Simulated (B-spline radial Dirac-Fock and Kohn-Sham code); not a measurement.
Method: Dirac-Fock orbitals of the configuration average with a finite nucleus. Computed with an atomic code on a B-spline grid.

**Question.** This computed X-ray form factor belongs to an atom or ion in its tabulated ground configuration. Which?

```
sin θ/λ (Å⁻¹)     f₀
         0.15  8.997
          0.4  8.977
          1.1  8.830
          1.2  8.798
          1.4  8.727
          1.6  8.646
            3  7.841
            4  7.087
            6  5.459
```

**Answer.** Fm⁹¹⁺, with 9 electrons in [He] 2s2 2p5. f₀ tends to the number of electrons as s goes to zero, which the first rows give only roughly, and the rate of fall reflects the nuclear charge, 100.

**Question.** This computed X-ray form factor belongs to an atom or ion in its tabulated ground configuration. Which?

| sin θ/λ (Å⁻¹) | f₀ |
| --- | --- |
| 0.09 | 36.849 |
| 0.12 | 36.732 |
| 0.46 | 33.397 |
| 0.58 | 31.575 |
| 0.92 | 25.891 |
| 1.45 | 18.645 |
| 1.83 | 15.237 |
| 2.29 | 12.170 |
| 2.88 | 9.085 |

**Answer.** W³⁷⁺, with 37 electrons in [Kr] 4d1. f₀ tends to the number of electrons as s goes to zero, which the first rows give only roughly, and the rate of fall reflects the nuclear charge, 74.
